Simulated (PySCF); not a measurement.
Screening by computed properties: pick the candidate that meets the target.

All species are isolated and taken at one optimised geometry (atoms past krypton carry core potentials, spin–orbit coupling is left out). Electronic properties by PySCF.

The conformers computed, where there is a choice (atom-mapped SMILES and torsion angles):
- `[CH3:1][B@H-:2]1[PH2+:3][B@H-:4]([PH2:5])[PH2+:6]1`: H–P5–B4–P3 88°, H–P5–B4–P3 -178°
- `[N:1]#[C:2][CH2:3][C@H:4]([SiH3:5])[GeH3:6]`: C2–C3–C4–Si5 -173°
- `[CH3:1][O:2][c:3]1[cH:4][o:5][n:6][c:7]1[F:8]`: C1–O2–C3–C4 0°

The conformers of `C[C@@H]1CC[CH2][GaH]1` aren't listed.

(1) Wanted: smallest rotational constant above 1.1 GHz (PBE0-D3(BJ)/def2-SVP) and dipole moment below 4 D (CAM-B3LYP/def2-SVPD), at PBE0-D3(BJ)/def2-SVP geometries. Which candidate meets both?
A. `BN=C=O`
B. `[O+]#[C-]->[W](<-[C-]#[O+])(<-[C-]#[O+])(<-[C-]#[O+])(<-[C-]#[O+])<-[C-]#[S+]`
C. `C[B@H-]1[PH2+][B@H-](P)[PH2+]1`
D. `COc1conc1F`
E. `N#CC[C@H]([SiH3])[GeH3]`

(2) Wanted: static isotropic polarisability between 59 au and 110 au (CAM-B3LYP/def2-SVPD) and HOMO–LUMO gap below 8.6 eV (CAM-B3LYP/def2-SVPD), at PBE0-D3(BJ)/def2-SVP geometries. Which candidate meets both?
A. `N#CC[C@H]([SiH3])[GeH3]`
B. `C[C@@H]1CC[CH2][GaH]1`
C. `[SiH3]O[SiH3]`
D. `[H]B([H])N=C=O`
E. `[O+]#[C-]->[W](<-[C-]#[O+])(<-[C-]#[O+])(<-[C-]#[O+])(<-[C-]#[O+])<-[C-]#[S+]`
F. `COc1conc1F`
G. `C[B@H-]1[PH2+][B@H-](P)[PH2+]1`

(3) Wanted: electronic spatial extent ⟨r²⟩ about the centre of nuclear charge below 1000 bohr² (CAM-B3LYP/def2-SVPD) and lowest triplet excitation (Tamm–Dancoff) below 6 eV (TDA CAM-B3LYP/def2-SVPD), at PBE0-D3(BJ)/def2-SVP geometries. Which candidate meets both?
A. `[SiH3]O[SiH3]`
B. `C[B@H-]1[PH2+][B@H-](P)[PH2+]1`
C. `[Cl][V]([Cl])([Cl])=[Se]`
D. `[H]B([H])N=C=O`

Answers

(1) A. Computed values:
```csv
species,smallest rotational constant,dipole moment
[O+]#[C-]->[W](<-[C-]#[O+])(<-[C-]#[O+])(<-[C-]#[O+])(<-[C-]#[O+])<-[C-]#[S+],0.459 GHz,0.38 D
N#CC[C@H]([SiH3])[GeH3],0.837 GHz,3.49 D
C[B@H-]1[PH2+][B@H-](P)[PH2+]1,0.967 GHz,2.19 D
COc1conc1F,1.242 GHz,4.72 D
BN=C=O,4.243 GHz,1.24 D
```

(2) B. Computed values:
```
                                                                      species  static isotropic polarisability  HOMO–LUMO gap
                                                               [H]B([H])N=C=O                          38.2 au        8.81 eV
                                                                [SiH3]O[SiH3]                          57.9 au       10.71 eV
                                                                   COc1conc1F                          59.5 au        9.17 eV
                                                        C[C@@H]1CC[CH2][GaH]1                          86.5 au        7.67 eV
                                                      N#CC[C@H]([SiH3])[GeH3]                          97.3 au       10.61 eV
                                               C[B@H-]1[PH2+][B@H-](P)[PH2+]1                         121.9 au        8.46 eV
[O+]#[C-]->[W](<-[C-]#[O+])(<-[C-]#[O+])(<-[C-]#[O+])(<-[C-]#[O+])<-[C-]#[S+]                         176.1 au        6.36 eV
```

(3) D. Computed values:
```csv
species,electronic spatial extent ⟨r²⟩ about the centre of nuclear charge,lowest triplet excitation (Tamm–Dancoff)
[H]B([H])N=C=O,288 bohr²,4.28 eV
[SiH3]O[SiH3],472 bohr²,6.85 eV
C[B@H-]1[PH2+][B@H-](P)[PH2+]1,1319 bohr²,5.29 eV
[Cl][V]([Cl])([Cl])=[Se],1472 bohr²,1.40 eV
```

Wall time of the runs: PBE0-D3(BJ)/def2-SVP geometry optimisation (5 runs, 6 to 17 atoms), 5.3 s to 11 min each; TDDFT CAM-B3LYP/def2-SVPD (8 runs, 5 to 17 atoms), 4.4 s to 19 min each. They ran on one thread of various AMD EPYC and Arm Neoverse processors (where recorded). The times give a sense of scale, and aren't a controlled comparison. Some hosts were shared with other jobs, which can slow a run.
